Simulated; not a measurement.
Reactions of ClFH₂O₂Ti, SMILES `[OH][Ti]([OH])([F])[Cl]`.

Program: an electronic-structure code. Geometries: PBE0-D4/def2-TZVP. ΔE: electronic, gas phase. CCSD(T)/CBS is the MP2 limit (def2-TZVPP, def2-QZVPP) plus CCSD(T) − MP2 in def2-TZVPP, frozen cores. This one scheme is used for every species. DFT in def2-TZVPP. B3LYP here is the variant with VWN-RPA as its local correlation; programs differ in this. For Se, Ti outer-core shells are correlated without core-valence functions, which leaves a few kJ/mol of doubt a bond. Scalar relativity is left out up to krypton. Each species was taken in one conformer, which may not be the lowest.

```json
{"reaction": "`[OH][Ti]([OH])([F])[Cl]` + HCl → `[OH][Ti]([F])([Cl])[Cl]` + H₂O", "PBE0-D4 (kcal/mol)": "-5.9", "ωB97M-V (kcal/mol)": "-4.5", "HF/CBS(def2) (kcal/mol)": "-4.0", "B3LYP-D4 (kcal/mol)": "-5.1"}
{"reaction": "`[OH][Ti]([OH])([F])[Cl]` + NH₃ → `[NH2][Ti]([OH])([OH])[Cl]` + H–F", "PBE0-D4 (kcal/mol)": "23.8", "ωB97M-V (kcal/mol)": "24.7", "HF/CBS(def2) (kcal/mol)": "27.0", "B3LYP-D4 (kcal/mol)": "24.3"}
{"reaction": "`[OH][Ti]([OH])([F])[Cl]` + `C[SeH]` → `C[Se][Ti]([OH])([F])[Cl]` + H₂O", "PBE0-D4 (kcal/mol)": "4.0", "ωB97M-V (kcal/mol)": "6.9", "HF/CBS(def2) (kcal/mol)": "12.7", "B3LYP-D4 (kcal/mol)": "5.0"}
{"reaction": "`[OH][Ti]([OH])([F])[Cl]` + CH₄ → `[CH3][Ti]([OH])([OH])[F]` + HCl", "PBE0-D4 (kcal/mol)": "43.9", "ωB97M-V (kcal/mol)": "42.6", "HF/CBS(def2) (kcal/mol)": "44.9", "B3LYP-D4 (kcal/mol)": "44.5"}
{"reaction": "`[OH][Ti]([OH])([F])[Cl]` + NH₃ → `[NH2][Ti]([OH])([OH])[F]` + HCl", "PBE0-D4 (kcal/mol)": "22.0", "ωB97M-V (kcal/mol)": "21.2", "HF/CBS(def2) (kcal/mol)": "22.3", "B3LYP-D4 (kcal/mol)": "21.4"}
{"reaction": "`[OH][Ti]([OH])([F])[Cl]` + H₂O → `[OH][Ti]([OH])([OH])[Cl]` + H–F", "PBE0-D4 (kcal/mol)": "11.2", "ωB97M-V (kcal/mol)": "11.7", "HF/CBS(def2) (kcal/mol)": "12.7", "B3LYP-D4 (kcal/mol)": "11.4"}
{"reaction": "`[OH][Ti]([OH])([F])[Cl]` + `CC1=CC(C(F)(F)F)=[O+][Ti-]([OH])([Cl])([Cl])[O]1` → `CC1=CC(C(F)(F)F)=[O+][Ti-]([OH])([OH])([F])[O]1` + `[OH][Ti]([Cl])([Cl])[Cl]`", "PBE0-D4 (kcal/mol)": "-0.4", "ωB97M-V (kcal/mol)": "-0.6", "HF/CBS(def2) (kcal/mol)": "0.5", "B3LYP-D4 (kcal/mol)": "-0.5"}
```

**Question.** Give the CCSD(T)/CBS values in the same order. (Best estimate.)

**Answer.** The program gave: -5.9, 21.1, 2.5, 41.8, 20.7, 9.8, -0.9 kcal/mol.

Largest T1 diagnostic: 0.024, for `[OH][Ti]([Cl])([Cl])[Cl]`.

Wall-clock times of runs on species here (2 to 20 atoms): CCSD(T)/def2-QZVPP single point (5 runs), 0.75 to 10 s each on 2 threads; B97M-V/def2-TZVPP single point (15 runs), 0.45 to 15 s each on 2 to 11 threads, plus one NVIDIA H100 GPU for 2 of the runs; MP2/def2-QZVPP single point (11 runs), 3.5 to 19 s each on 2 to 11 threads, plus one NVIDIA H100 GPU for 4 of the runs; PBE0-D4/def2-TZVP vibrational analysis (13 runs), 0.8 s to 2.5 min each on 2 to 4 threads, plus one NVIDIA H100 GPU for one of the runs. They ran on various AMD EPYC, Arm Neoverse and Intel Xeon processors (where recorded). Some hosts and some GPUs were shared, so the times are rough. The program was a development build.
